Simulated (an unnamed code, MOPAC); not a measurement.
Noncovalent pair: NH3 (SMILES N) (first 4 atoms) with CHF3 (SMILES FC(F)F); geometry from B3LYP-D3(BJ)/def2-TZVP, rigid monomers moved along the line of their centres of mass till N1···H9 is 2.60 Å.
(charge 0, multiplicity 1):
```tsv
atom	x (Å)	y (Å)	z (Å)
N	-0.0733	-0.1000	0.0294
H	0.7195	-0.6063	-0.3493
H	-0.9114	-0.5810	-0.2784
H	-0.0779	0.8174	-0.4029
F	1.2990	0.4996	4.1292
C	0.0759	0.1223	3.7133
F	-0.8138	1.0191	4.1775
F	-0.2037	-1.0676	4.2766
H	0.0352	0.0586	2.6238
```

Monomers are frozen at their geometry in the pair; levels with a basis set take the counterpoise correction.

Frozen-core correlation. The state that AM1 reach isn't checked.

Programs: unnamed code; MOPAC for AM1 (differences of heats of formation).

Problem. What interaction energy does SCS-MP2/aug-cc-pVDZ give?

Solution. -155 meV

Problem. What is the computed interaction energy (AM1)?

Solution. -105 meV

Problem. What interaction energy does CCSD(T)/aug-cc-pVDZ give?

Solution. -165 meV
